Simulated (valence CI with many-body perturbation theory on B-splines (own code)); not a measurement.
## Energy levels of Es LXVII

Method: configuration interaction combined with many-body perturbation theory (CI+MBPT): five valence electrons over a frozen Dirac-Fock core [Ar] 3d10, a basis of 11 s, 11 p, 10 d, 8 f, 5 g, 2 h functions for each j, with the one-electron correlation potential Σ1 (screened to all orders), the two-electron term Σ2, the three-electron term Σ3, Breit, model QED; selected single and double excitations, second order for the rest, scaled by the run's own slope (own B-spline code, finite nucleus).

The last digits are not significant, and no measured levels were compared; by estimate large intervals hold to a few tenths of a per cent, small ones and those within an open d or f shell to about a per cent. Among the levels kept, up to 2100 cm⁻¹ of a level comes from second order outside the variational space, and about a tenth of that is noise between levels of different J, which matters for small intervals.

Levels 1 to 45 of 169, with energies above the lowest level, (4s^2 4p1/2^2 4p3/2) J=3/2. "Leading %" is the weight of the configuration and term that name the level; weights of strongly mixed levels are sums over their largest components and can fall short. In the jj column 3d3/2^4 stands for four electrons in 3d with j = 3/2. Lifetimes count E1, E2, E3, M1 and M2 decay at the calculated energies, and are blank where another channel may lead or the interval is too uncertain; long ones can be off by a factor of two.

```
No.  Configuration  Term    J  E (eV)  Leading %  Lifetime                      Leading jj
  1        4s2 4p3   2P°  3/2     0.0         49                4s^2 4p1/2^2 4p3/2 (100 %)
  2     4s2 4p2 4d    2D  3/2   246.9         43   18.2 ps      4s^2 4p1/2^2 4d3/2 (100 %)
  3     4s2 4p2 4d    2D  5/2   350.4         35    965 fs       4s^2 4p1/2^2 4d5/2 (99 %)
  4        4s2 4p3   4S°  3/2   455.0         55   1.15 ns      4s^2 4p1/2 4p3/2^2 (100 %)
  5        4s2 4p3   2D°  5/2   462.7         99   3.25 ns       4s^2 4p1/2 4p3/2^2 (99 %)
  6        4s2 4p3   2P°  1/2   473.3         99   1.82 ns       4s^2 4p1/2 4p3/2^2 (99 %)
  7     4s2 4p2 4f   2F°  5/2   618.6         41   1.16 ps       4s^2 4p1/2^2 4f5/2 (99 %)
  8         4s 4p4    4P  5/2   626.6         67    699 fs       4s 4p1/2^2 4p3/2^2 (97 %)
  9         4s 4p4    2S  1/2   649.9         62    287 fs       4s 4p1/2^2 4p3/2^2 (94 %)
 10     4s2 4p2 4f   2F°  7/2   650.6         37   2.10 ps       4s^2 4p1/2^2 4f7/2 (99 %)
 11         4s 4p4    2P  3/2   651.7         46    155 fs       4s 4p1/2^2 4p3/2^2 (89 %)
 12     4s2 4p2 4d    4F  5/2   700.0         46   25.5 ps   4s^2 4p1/2 4p3/2 4d3/2 (99 %)
 13     4s2 4p2 4d    4F  3/2   701.5         40   1.49 ps   4s^2 4p1/2 4p3/2 4d3/2 (98 %)
 14     4s2 4p2 4d    4D  1/2   701.5         80   25.9 ps   4s^2 4p1/2 4p3/2 4d3/2 (99 %)
 15     4s2 4p2 4d    2G  7/2   708.5         56    114 ps   4s^2 4p1/2 4p3/2 4d3/2 (99 %)
 16     4s2 4p2 4d    2D  5/2   731.0         38   76.1 fs   4s^2 4p1/2 4p3/2 4d3/2 (97 %)
 17     4s2 4p2 4d    2D  3/2   734.6         35   52.6 fs   4s^2 4p1/2 4p3/2 4d3/2 (91 %)
 18     4s2 4p2 4d    2P  1/2   735.7         39   66.4 fs   4s^2 4p1/2 4p3/2 4d3/2 (95 %)
 19     4s2 4p2 4d    4D  7/2   791.7         48    319 ps  4s^2 4p1/2 4p3/2 4d5/2 (100 %)
 20     4s2 4p2 4d    2G  9/2   800.8         65   8.17 ns  4s^2 4p1/2 4p3/2 4d5/2 (100 %)
 21     4s2 4p2 4d    2P  3/2   802.5         47   1.28 ps   4s^2 4p1/2 4p3/2 4d5/2 (99 %)
 22     4s2 4p2 4d    2F  5/2   805.4         38   1.35 ps   4s^2 4p1/2 4p3/2 4d5/2 (99 %)
 23     4s2 4p2 4d    4P  5/2   819.5         40    412 fs   4s^2 4p1/2 4p3/2 4d5/2 (97 %)
 24     4s2 4p2 4d    2F  7/2   822.0         66    522 fs   4s^2 4p1/2 4p3/2 4d5/2 (98 %)
 25     4s2 4p2 4d    2D  3/2   825.9         60    770 fs   4s^2 4p1/2 4p3/2 4d5/2 (99 %)
 26     4s2 4p2 4d    2P  1/2   827.9         55    621 fs   4s^2 4p1/2 4p3/2 4d5/2 (98 %)
 27      4s 4p3 4d   4D°  5/2   870.4         29   7.73 ps   4s 4p1/2^2 4p3/2 4d3/2 (98 %)
 28      4s 4p3 4d   4D°  3/2   871.2         29   2.81 ps   4s 4p1/2^2 4p3/2 4d3/2 (98 %)
 29      4s 4p3 4d   4P°  1/2   871.8         47   9.75 ps   4s 4p1/2^2 4p3/2 4d3/2 (98 %)
 30      4s 4p3 4d   2F°  7/2   878.7         25   7.52 ps   4s 4p1/2^2 4p3/2 4d3/2 (97 %)
 31      4s 4p3 4d   2D°  3/2   892.7         33    282 fs   4s 4p1/2^2 4p3/2 4d3/2 (92 %)
 32      4s 4p3 4d   2F°  5/2   900.3         35    140 fs   4s 4p1/2^2 4p3/2 4d3/2 (95 %)
 33      4s 4p3 4d   4D°  1/2   901.2         45    173 fs   4s 4p1/2^2 4p3/2 4d3/2 (95 %)
 34        4s2 4p3   2P°  3/2   929.6         50    155 ps             4s^2 4p3/2^3 (99 %)
 35     4s2 4p 4d2   4G°  5/2   953.1         49    192 fs       4s^2 4p1/2 4d3/2^2 (95 %)
 36      4s 4p3 4d   4F°  9/2   960.2         51   15.8 ps   4s 4p1/2^2 4p3/2 4d5/2 (98 %)
 37      4s 4p3 4d   4D°  5/2   974.7         29    581 fs   4s 4p1/2^2 4p3/2 4d5/2 (97 %)
 38     4s2 4p 4d2   2P°  1/2   981.0         46   80.1 fs       4s^2 4p1/2 4d3/2^2 (95 %)
 39      4s 4p3 4d   4D°  7/2   982.0         31    696 fs   4s 4p1/2^2 4p3/2 4d5/2 (95 %)
 40      4s 4p3 4d   2D°  3/2   983.3         26    262 fs   4s 4p1/2^2 4p3/2 4d5/2 (81 %)
 41     4s2 4p 4d2   2D°  3/2   988.6         33   47.2 fs       4s^2 4p1/2 4d3/2^2 (77 %)
 42      4s 4p3 4d   4D°  7/2   992.1         31    194 fs   4s 4p1/2^2 4p3/2 4d5/2 (93 %)
 43      4s 4p3 4d   2P°  1/2  1000.0         49    728 fs   4s 4p1/2^2 4p3/2 4d5/2 (98 %)
 44      4s 4p3 4d   2P°  3/2  1003.6         31    192 fs   4s 4p1/2^2 4p3/2 4d5/2 (93 %)
 45      4s 4p3 4d   2D°  5/2  1007.2         34    182 fs   4s 4p1/2^2 4p3/2 4d5/2 (92 %)
```

The ionisation energy to 4s2 4p2 3P_0 of the next ion comes out as 4707.4 eV (NIST: 4700 ± 40 eV (theoretical)). All 169 levels together are meant to be complete up to 1435.0 eV.

Timing: the calculation behind this needed 7.2 min of wall time on one thread of Intel Xeon Platinum 8259CL (Skylake/Cascade Lake). The host was shared with other jobs, which can slow a run.
